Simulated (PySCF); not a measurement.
C2HCl2, SMILES Cl[C]=CCl (connectivity only; charge and spin as stated), charge +1, multiplicity 1. Heavy atoms are numbered as in [Cl:1][C:2]=[CH:3][Cl:4]. Hydrogens are named by the atom that carries them.

The structure is a stationary point at B3LYP-D3(BJ)/def2-SVP. The multiplicity is an assumed one; other spin states were not compared. The isomer is the one that the SMILES or the coordinates give; other isomers of the formula were not compared.

These are PySCF with HF/def2-TZVPD values and carry that method's errors.

Mulliken values depend strongly on the basis, most of all with diffuse functions as here. ESP charges are fitted to the potential on shells at 1.4 to 2.0 van der Waals radii. Atomic charges (e), one atom of each kind:

```
atom     ESP fit  Mulliken    IAO
-------  -------  --------  -----
Cl1         0.46      0.04   0.46
C2          0.21      0.53   0.21
C3 (CH)    -0.30      0.21  -0.10
Cl4         0.24     -0.10   0.16
H on C3     0.38      0.32   0.27
```
